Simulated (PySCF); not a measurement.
Al(H)(Me)2(OH2) (C₂H₉AlO), SMILES O.[CH3][AlH][CH3] (of its parts, which are bonded in the computed structure), neutral, multiplicity 1.

Geometry: ωB97X-D3(BJ)/def2-SVP. The structure was generated by enumeration; whether it is a known compound was not checked.

Two levels are set side by side: TDDFT-PBE/def2-SVPD (PySCF) and TDDFT-CAM-B3LYP/def2-SVPD (PySCF). Vertical, same geometry. The lowest singlet is HOMO→LUMO 99 % with PBE and HOMO→LUMO 65 %, HOMO−1→LUMO 30 % with the other functional; states are paired by order. Differences are taken from unrounded values.

```json
[
 {"quantity": "lowest singlet excitation (eV)", "TDDFT-PBE": "4.31"},
 {"quantity": "lowest triplet excitation (TDA) (eV)", "TDDFT-PBE": "4.25"},
 {"quantity": "first bright state (f over 0.05) (eV)", "TDDFT-PBE": "6.60"},
 {"quantity": "its oscillator strength", "TDDFT-PBE": "0.09"}
]
```

Problem. These are the TDDFT-PBE values. What does TDDFT-CAM-B3LYP give? (Estimate from the structure and the level; the computed values follow.)

Solution. 
```csv
quantity,TDDFT-CAM-B3LYP,TDDFT-PBE minus TDDFT-CAM-B3LYP
lowest singlet excitation (eV),5.81,-1.50
lowest triplet excitation (TDA) (eV),5.65,-1.40
first bright state (f over 0.05) (eV),6.78,-0.19
its oscillator strength,0.08,0.01
```

Functionals without exact exchange tend to place singlet excitations lower, as here. Differences between two approximate levels are no errors against the true value.

Rough cost on one machine, each run with all the roots and properties that it gave: TDDFT-CAM-B3LYP against TDDFT-PBE about 6 times.
